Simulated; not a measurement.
All-electron atom: Ta1.5+ in [Xe] 4f14 5d(up 2, down 1.5) (fractional occupations, a model configuration). All-electron calculation, scalar-relativistic Kohn-Sham, PBE, spin-polarised, spherical densities, finite nucleus; Fermi nuclear charge, rms radius 5.3507 fm. Program: a radial shooting solver on a logarithmic mesh with Libxc functionals.

Local quantities along the radius. ELF = 1/(1 + alpha^2) is the electron localisation function; alpha = (tau - tau_W)/tau_unif compares the Pauli kinetic energy density with that of the uniform gas (summed over spins). tau is taken from the large components.

```
   r/bohr * ELF (the largest magnitude, 0.999, reaches the edge; | marks zero)
 0.000795 |                                                      *
0.0009255 |                                                      *
 0.001069 |                                                      *
 0.001244 |                                                      *
 0.001437 |                                                      *
  0.00166 |                                                      *
 0.001932 |                                                      *
 0.002231 |                                                      *
 0.002577 |                                                      *
    0.003 |                                                      *
 0.003465 |                                                      *
 0.004033 |                                                      *
 0.004658 |                                                      *
  0.00538 |                                                      *
 0.006263 |                                                      *
 0.007233 |                                                      *
 0.008353 |                                                     *
 0.009724 |                                                    *
  0.01123 |                                                   *
  0.01307 |                                                *
   0.0151 |                                           *
  0.01744 |                                    *
   0.0203 |                          *
  0.02344 |                    *
  0.02729 |                 *
  0.03152 |                   *
   0.0364 |                         *
  0.04238 |                                 *
  0.04894 |                                      *
  0.05652 |                                        *
   0.0658 |                                      *
  0.07599 |                               *
  0.08846 |                      *
   0.1022 |                  *
    0.118 |                     *
   0.1374 |                              *
   0.1586 |                                     *
   0.1832 |                                       *
   0.2133 |                                 *
   0.2463 |                     *
   0.2867 |             *
   0.3312 |                   *
   0.3825 |                               *
   0.4452 |                                      *
   0.5142 |                                     *
   0.5986 |                                *
   0.6913 |                       *
   0.7984 |                  *
   0.9295 |                   *
    1.073 |                          *
     1.24 |                               *
    1.443 |                               *
    1.667 |                          *
     1.94 |                 *
    2.241 |          *
    2.588 |     *
    3.013 |   *
    3.479 | *
    4.018 |*
    4.678 *
    5.402 *
    6.289 *
    7.263 *
```

On this mesh the ELF has minima near r = 0.027, 0.10, 0.29, 0.80 bohr, which separate the shells, and maxima near 0.057 (0.74), 0.18 (0.72), 0.45 (0.70), 1.4 (0.58).

Run time: the calculation behind this took 0.29 s of wall time on one thread of Arm Neoverse V2. The host was shared, so the time is rough.
